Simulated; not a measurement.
Reactions of CH4O2SSi, SMILES `OC(=S)O[SiH3]`.

Calculated with an electronic-structure code (gas phase, PBE0-D4/def2-TZVP geometries, no zero-point term in ΔE). CCSD(T)/CBS adds triple-zeta CCSD(T) − MP2 to the extrapolated MP2 energy (def2 sets, frozen cores). This one scheme is used for every species. DFT in def2-TZVPP. Elements past krypton have def2 core potentials. For Se, Sn outer-core shells are correlated without core-valence functions, which leaves a few kJ/mol of doubt a bond. Scalar relativity is left out up to krypton. One conformer a species, not always the lowest.

```tsv
reaction	CCSD(T)/CBS(def2) (kJ/mol)
`OC(=S)O[SiH3]` + `O=CO` → `O=CO[SiH3]` + `OC(O)=S`	?
`OC(=S)O[SiH3]` + H₂ → `OC=S` + silanol	-8
`OC(=S)O[SiH3]` + H₂Se → `OC(=S)[SeH]` + silanol	18
`OC(=S)O[SiH3]` + `CC(C)S` → `CC(C)S[SiH3]` + `OC(O)=S`	40
`OC(=S)O[SiH3]` + `[NH2][SnH3]` → `[SiH3][NH][SnH3]` + `OC(O)=S`	37
`OC(=S)O[SiH3]` + `OB(S)Cl` → `[SiH3]OB(S)Cl` + `OC(O)=S`	12
`OC(=S)O[SiH3]` + `O[Si](O)(F)O[SiH3]` → `O[Si](F)(O[SiH3])O[SiH3]` + `OC(O)=S`	-8
`OC(=S)O[SiH3]` + `BCC#C` → `BC([SiH3])C#C` + `OC(O)=S`	?
```

(1) Fill in the missing values. (An estimate is asked.)

Largest T1 diagnostic: 0.018, for `OC=S`.

## Answers

(1) Computed: `OC(=S)O[SiH3]` + `O=CO` → `O=CO[SiH3]` + `OC(O)=S`: +16.2 kJ/mol; `OC(=S)O[SiH3]` + `BCC#C` → `BC([SiH3])C#C` + `OC(O)=S`: +79.9 kJ/mol.

Wall-clock times of runs on species here: PBE0-D4/def2-TZVP vibrational analysis (15 runs), 0.15 s to 3.5 min each. They ran on 2 to 4 threads of various AMD EPYC, Arm Neoverse and Intel Xeon processors (where recorded). Some shared hosts; development build.
